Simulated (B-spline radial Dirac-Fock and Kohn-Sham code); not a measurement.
## Fr³³⁺: scattering cross sections and density moments

System: Fr³³⁺, [Kr] 4d10 4f8.

Input file task.json (cfg lists n, l and occupation; rrms is the nuclear radius in fm):

```json
{"items": [{
  "Z": 87,
  "q": 33,
  "cfg": [[1, 0, 2], [2, 0, 2], [2, 1, 6], [3, 0, 2], [3, 1, 6], [3, 2, 10], [4, 0, 2], [4, 1, 6], [4, 2, 10], [4, 3, 8]],
  "A": 223,
  "rrms": 5.6951,
  "do": ["scatter"],
  "s": [0.0, 0.05, 0.1, 0.15, 0.2, 0.25, 0.3, 0.35, 0.4, 0.45, 0.5, 0.6, 0.7, 0.8, 0.9, 1.0, 1.1, 1.2, 1.4, 1.6, 1.8, 2.0, 2.5, 3.0, 3.5, 4.0, 5.0, 6.0],
  "pz": [0, 0.1, 0.2, 0.3, 0.4, 0.5, 0.6, 0.8, 1.0, 1.2, 1.4, 1.6, 1.8, 2.0, 2.5, 3.0, 4.0, 5.0, 7.0, 10.0, 15.0, 20.0, 30.0, 40.0, 60.0, 100.0],
  "hv_scatter": [1000, 2000, 5000, 10000, 20000, 30000, 50000, 200000]
}]}
```

Run with: `python xray_run.py task.json out`

Model: configuration-average Dirac-Fock orbitals. Program: a B-spline atomic structure program.

```
Sum of ⟨r⟩                          : 12.56 bohr
Sum of ⟨r²⟩                         : 4.337 bohr²
Sum of ⟨1/r⟩                        : 670.40 per bohr
Langevin diamagnetic susceptibility : -3.43 × 10⁻⁶ cm³/mol
Lamb shielding (α²/3)Σ⟨1/r⟩         : 11900 ppm
```

Coherent scattering is the Thomson cross section weighted by f₀², without anomalous dispersion; incoherent scattering is Klein-Nishina weighted by S. The Lamb formula is the non-relativistic shielding expression. Electron correlation is left out. A dash stands where the photon energy is too low for the impulse approximation behind that column.

```tsv
hν (keV)	coherent (b)	incoherent (b)	incoherent per electron (b)
1	1932	–	–
2	1910	–	–
5	1768	–	–
10	1388	3.743	0.0693
20	756.9	8.952	0.166
30	466.8	12.75	0.236
50	233.0	17.09	0.316
200	23.53	19.30	0.357
```

Values without a named source are computed, but for edge energies of neutral atoms, which are taken from tables.
